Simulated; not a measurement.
One composition, many first guesses: Al(Me)2(OSiH3), drawn as [CH3][Al]([CH3])[O][SiH3]. Multiplicity 1 throughout.

Atoms are numbered as in this geometry, which each start damages in one way:

```xyz
14

Al     0.1071     0.4968     0.2841
C      1.6251     1.6532    -0.2889
H      2.5975     1.1914    -0.0882
H      1.6183     2.6149     0.2287
H      1.6019     1.8581    -1.3635
C     -1.1352     0.7880     1.8153
H     -1.7838    -0.0814     1.9620
H     -1.7877     1.6523     1.6696
H     -0.6061     0.9642     2.7545
O     -0.1701    -0.9024    -0.6195
Si    -0.4588    -2.2816    -1.4277
H     -1.6743    -2.8746    -0.8628
H      0.7053    -3.1478    -1.2270
H     -0.6391    -1.9310    -2.8366
```
Charge 0, spin multiplicity 1.

Method: PBE/def2-TZVP, restricted.

```json
[
 {"": "A", "start": "all coordinates scaled by 0.88", "first stationary point": "very flat minimum", "final structure": "same bonds", "point group": "C1", "ΔE (kcal/mol)": "0.0"},
 {"": "B", "start": "every atom displaced at random, sigma 0.40 A", "first stationary point": "very flat minimum", "final structure": "complex of C2H7AlOSi + H2 (closest contact H···H 2.3 Å), [CH3][Al]([CH3])[O][SiH].[H][H]; an H2 unit (H–H 0.77 Å) sits side-on at Si", "point group": "C1", "ΔE (kcal/mol)": "46.0"},
 {"": "C", "start": "positions of Al1 and O10 exchanged", "first stationary point": "minimum", "final structure": "C[O][Al]([CH3])[SiH3]", "point group": "Cs", "ΔE (kcal/mol)": "41.9"},
 {"": "D", "start": "every atom displaced at random, sigma 0.20 A", "first stationary point": "minimum", "final structure": "same bonds", "point group": "C1", "ΔE (kcal/mol)": "0.0"},
 {"": "E", "start": "every atom displaced at random, sigma 0.10 A", "first stationary point": "very flat minimum", "final structure": "same bonds; against F: another conformation or arrangement", "point group": "Cs", "ΔE (kcal/mol)": "0.0"},
 {"": "F", "start": "bond C2-H3 stretched by 1.4 A", "first stationary point": "very flat minimum", "final structure": "same bonds", "point group": "C1", "ΔE (kcal/mol)": "0.0"},
 {"": "G", "start": "bond Al1-C2 stretched by 1.4 A", "first stationary point": "very flat minimum", "final structure": "same bonds", "point group": "C1", "ΔE (kcal/mol)": "0.0"}
]
```

ΔE is the electronic energy of the final structure above the lowest one found. Bonds are judged by distance (1.2 times the sum of covalent radii, 1.32 for bridging hydrogen, 1.5 where pieces are held stiffly; atoms across a flat four-ring of two O, N, S or halogen bridges, and doubly bridged s-block atoms, are not joined). An optimiser finds the nearest stationary point, so a lower structure may exist.
B: Distances between the pieces and their soft modes are only loosely converged.
